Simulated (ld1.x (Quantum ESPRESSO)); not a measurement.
Np: PAW pseudisation with PBEsol, scalar-relativistic reference atom.

```json
{
 "Element": "Np",
 "Generator": "ld1.x (Quantum ESPRESSO) 7.5",
 "Type": "PAW",
 "Functional": "PBEsol",
 "Relativity": "scalar-relativistic",
 "Frozen core": "[Xe] 4f14 5d10",
 "Valence charge": "15",
 "Reference configuration": "5f4 6s2 6p6 6d1 7s2 7p0",
 "Partial waves": "6s (bound): rcut 1.85, rcutus 2.55 bohr; 7s (bound): rcut 1.85, rcutus 2.55 bohr; 6p (bound): rcut 2.30, rcutus 2.84 bohr; 7p (bound, empty): rcut 2.30, rcutus 2.84 bohr; 6d (bound): rcut 2.55, rcutus 3.40 bohr; 6d channel at 0.3 Ry: rcut 2.55, rcutus 3.40 bohr; 5f (bound): rcut 1.65, rcutus 1.85 bohr; 5f channel at 2.35 Ry: rcut 1.65, rcutus 1.85 bohr",
 "Local potential": "all-electron potential smoothed inside 2.00 bohr (lloc = -1)",
 "Core correction": "Bessel-smoothed model core, default radius (core density twice the valence density)",
 "Augmentation charge": "BESSEL, radius 1.80 bohr"
}
```

All-electron outer shells of the reference configuration (PBEsol, scalar-relativistic, ld1.x):

```json
{"shell": "5p", "level (eV)": "-217.27", "outermost node (bohr)": "0.40", "outermost maximum (bohr)": "0.69"}
{"shell": "5d", "level (eV)": "-104.61", "outermost node (bohr)": "0.42", "outermost maximum (bohr)": "0.78"}
{"shell": "6s", "level (eV)": "-50.01", "outermost node (bohr)": "0.76", "outermost maximum (bohr)": "1.32"}
{"shell": "6p", "level (eV)": "-24.01", "outermost node (bohr)": "0.87", "outermost maximum (bohr)": "1.58"}
{"shell": "7s", "level (eV)": "-4.34", "outermost node (bohr)": "1.71", "outermost maximum (bohr)": "3.42"}
{"shell": "5f", "level (eV)": "-4.29", "outermost node (bohr)": "0.43", "outermost maximum (bohr)": "1.02"}
{"shell": "6d", "level (eV)": "-2.29", "outermost node (bohr)": "1.05", "outermost maximum (bohr)": "2.35"}
{"shell": "7p", "level (eV)": "-1.11", "outermost node (bohr)": "2.17", "outermost maximum (bohr)": "4.85"}
```

Does the potential have ghost states?

Ghost state, extra bound levels that the all-electron valence spectrum of the same l lacks: d at -82.5 eV (p not tested). A true bound ghost makes a file unfit for plane-wave use.

Is the overlap operator S = 1 + Σ q|β⟩⟨β| positive definite (Bessel basis up to 400 Ry)?

No: its lowest eigenvalue is -0.087, in the p channel, so the generalised eigenproblem breaks down once the basis is large enough.

Tests: 5f4 6s2 6p6 6d1 7s1 7p0; 5f4 6s2 6p6 6d1 7s0 7p0; 5f4 6s2 6p6 6d0 7s0 7p0; 5f5 6s2 6p6 6d1 7s0 7p0; 5f4 6s2 6p6 6d0 7s2 7p0; 5f4 6s2 6p6 6d1.5 7s1.5 7p0; 5f3 6s2 6p6 6d2 7s1 7p0. Which has the largest error in its energy relative to the reference configuration, and how large is it?

5f3 6s2 6p6 6d2 7s1 7p0, with +291 meV (all-electron minus pseudo) on +10.57 eV.

Its overlap operator is not positive definite in a basis up to 400 Ry (lowest eigenvalue p -0.09), so the file is unfit for use: the generalised eigenproblem breaks down once the basis is large enough, and its test numbers describe a broken file.

The run behind this needed 3.2 s of wall time on one thread (processor not recorded).
